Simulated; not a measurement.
Results of a calculation; reference values are marked as such.
Question: These are the eigenvalues of the occupied orbitals of an atom or ion with whole-number occupations (eV). Level of theory: Dirac Kohn-Sham, PBE, spin-unpolarised, spherical densities, finite nucleus; Fermi nuclear charge, rms radius of each element as measured or else 0.836 A^(1/3) + 0.57 fm (a radial shooting solver on a logarithmic mesh with Libxc functionals).

| orbital | eigenvalue |
|---|---|
| 1s1/2 | -165234.6 |
| 2s1/2 | -32790.65 |
| 2p1/2 | -31859.62 |
| 2p3/2 | -23889.18 |
| 3s1/2 | -8728.076 |
| 3p1/2 | -8282.616 |
| 3p3/2 | -6380.000 |
| 3d3/2 | -5681.773 |
| 3d5/2 | -5334.934 |
| 4s1/2 | -2492.945 |
| 4p1/2 | -2279.797 |
| 4p3/2 | -1749.848 |
| 4d3/2 | -1416.156 |
| 4d5/2 | -1325.804 |
| 4f5/2 | -886.6132 |
| 4f7/2 | -860.6751 |
| 5s1/2 | -692.8715 |
| 5p1/2 | -600.9451 |
| 5p3/2 | -455.7978 |
| 5d3/2 | -321.2277 |
| 5d5/2 | -299.9138 |
| 6s1/2 | -199.2806 |
| 6p1/2 | -167.6702 |
| 5f5/2 | -144.9386 |
| 5f7/2 | -140.8856 |
| 6p3/2 | -137.5421 |

Which element is it, and in what charge state? The configuration may be excited. Open shells, if any, fill j = l - 1/2 first.

Answer: Z = 106, seaborgium, charge +8: Sg8+ in [Rn] 5f12. The list shows which subshells hold electrons but not how many an open one holds; the 1s level, -6072.3 hartree, gives Z - s = 110.2 by -(Z - s)^2/2, which with screening and relativity narrows Z to a few neighbours, and the depths of the outer levels then fix element, charge and occupations together.

Time and hardware: the calculation behind this needed 0.24 s on one thread (processor not recorded).
